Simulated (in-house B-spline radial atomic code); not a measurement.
Successive ionisation energies of neptunium; each step leads to the configuration of the next row (after the last: [Ar] 3d9). Dirac energy differences include first-order Breit, QED and recoil terms. NIST's values go from ground level to ground level; the uncertainty of those that are theory runs from under 0.1 % in few-electron ions to several per cent in heavy many-electron ones. Computed with an all-electron radial atomic-structure program (B-spline basis): Dirac-Hartree-Fock, average of the configuration, finite nuclei.

```
  ion      configuration  ionisation energy (eV)  tabulated value (eV)    tabulated kind  computed minus tabulated (eV)  highest orbital  largest mean radius (bohr)
Np52+           [Kr] 4d5                  3067.8                  3041  tabulated theory                             27            4d5/2                     0.31327
Np53+           [Kr] 4d4                  3143.5                  3181  tabulated theory                            -37            4d5/2                     0.31195
Np54+           [Kr] 4d3                       ?                     ?  tabulated theory                              ?                ?                           ?
Np55+           [Kr] 4d2                       ?                     ?  tabulated theory                              ?                ?                           ?
Np56+           [Kr] 4d1                  3374.5                  3413  tabulated theory                            -39            4d5/2                     0.30804
Np57+  [Ar] 3d10 4s2 4p6                  3825.8                  3718  tabulated theory                            108            4p3/2                     0.30675
Np58+  [Ar] 3d10 4s2 4p5                       ?                     ?  tabulated theory                              ?                ?                           ?
Np59+  [Ar] 3d10 4s2 4p4                  3980.7                  3872  tabulated theory                            109            4p3/2                     0.30399
Np60+  [Ar] 3d10 4s2 4p3                  4058.9                  3947  tabulated theory                            112            4p3/2                     0.30271
Np61+  [Ar] 3d10 4s2 4p2                  4137.5                  4353  tabulated theory                           -216            4p3/2                     0.30145
Np62+  [Ar] 3d10 4s2 4p1                  4216.6                  4441  tabulated theory                           -224            4p3/2                     0.30019
Np63+      [Ar] 3d10 4s2                  4658.2                  4658  tabulated theory                              0            4s1/2                     0.28101
Np64+      [Ar] 3d10 4s1                  4744.5                  4744  tabulated theory                              1            4s1/2                     0.27988
Np65+          [Ar] 3d10                  7686.7                  7610  tabulated theory                             77            3d5/2                     0.14971
```

Problem. Fill in the row of Np54+.

Solution. ionisation energy (eV): 3219.9; tabulated value (eV): 3255; computed minus tabulated (eV): -35; highest orbital: 4d5/2; largest mean radius (bohr): 0.31063.

Problem. Fill in the row of Np55+.

Solution. ionisation energy (eV): 3296.9; tabulated value (eV): 3338; computed minus tabulated (eV): -41; highest orbital: 4d5/2; largest mean radius (bohr): 0.30933.

Problem. Fill in the row of Np58+.

Solution. ionisation energy (eV): 3903.0; tabulated value (eV): 3792; computed minus tabulated (eV): 111; highest orbital: 4p3/2; largest mean radius (bohr): 0.30528.

Problem. Where is the largest jump?

Solution. From Np64+ to Np65+, by a factor of 1.62 (4744.5 to 7686.7 eV); the highest orbital goes from 4s1/2 to 3d5/2.

Where a p, d or f electron is removed, the computed value is a mean over both j, so part of the spin-orbit splitting enters the gap to the tabulated one, beside averaging over terms, missing correlation and the tabulated value's own uncertainty.

Timing: 15 timed runs behind this took 0.36 to 1.1 s of wall time each (median 0.63 s), on one thread (processor not recorded).
